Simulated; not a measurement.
Values are calculated unless marked as measured or tabulated.
Species: Ra61+. Configuration: [Ar] 3d9 (the NIST ground configuration).

Level of theory: scalar-relativistic Kohn-Sham, SCAN, spin-unpolarised, spherical densities, finite nucleus; meta-GGA in the generalised Kohn-Sham scheme; Fermi nuclear charge, rms radius 5.7211 fm (a radial shooting solver on a logarithmic mesh with Libxc functionals).

Energy parts (hartree):
| part | energy |
|---|---|
| total | -21661.6205 |
| kinetic | 25448.1660 |
| electron-nucleus | -50060.8571 |
| Hartree | 3241.2525 |
| exchange-correlation | -290.1819 |

Orbitals (lengths in bohr, moments of r in powers of bohr):
| orbital | occ. | eigenvalue (hartree) | <1/r> | <r> |
|---|---|---|---|---|
| 1s | 2 | -3974.019 | 113.5 | 0.01456 |
| 2s | 2 | -845.4071 | 26.83 | 0.06100 |
| 2p | 6 | -734.7810 | 22.90 | 0.05617 |
| 3s | 2 | -306.4969 | 10.18 | 0.1540 |
| 3p | 6 | -274.8030 | 9.075 | 0.1559 |
| 3d | 9 | -247.1475 | 8.457 | 0.1405 |

The highest occupied level is 3d at -6725.2 eV. The electron density at the nucleus is 4.811e+06 e/bohr^3 (large components only). Summed over all electrons, <r^2> = 0.4614 bohr^2, which gives a Langevin (diamagnetic) susceptibility term of -0.365 x 10^-6 cm^3/mol.

The calculation behind this took 0.11 s of wall time on one thread (processor not recorded).
